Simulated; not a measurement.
Results at the PBE0-D4/def2-TZVP geometry: LUMO energy (B3LYP/def2-TZVPP) -1.68 eV; LUMO energy (ωB97M-V/def2-TZVPP) 0.13 eV; HOMO–LUMO gap (PBE/def2-TZVPP) 3.37 eV.

Each molecule was computed in one conformer, which needn't be the lowest.

Q: Which molecule gave them?
A. `BCN=C`
B. `C=COC=O`
C. `BN[SiH](C)Cl`
D. `O/C=N/[CH2][AlH2]`

A: D. The others give `C=COC=O`: -0.97, 1.56, 4.70; `BCN=C`: -1.68, 0.51, 3.44; `BN[SiH](C)Cl`: -0.62, 1.45, 5.98.

B3LYP here is the variant with VWN-RPA as its local correlation; programs differ in this.

Wall times of runs on species here: PBE0-D4/def2-TZVP vibrational analysis (2 runs), 2.1 to 2.3 min each. They ran on 2 threads of Arm Neoverse V1. Shared hosts; development build.
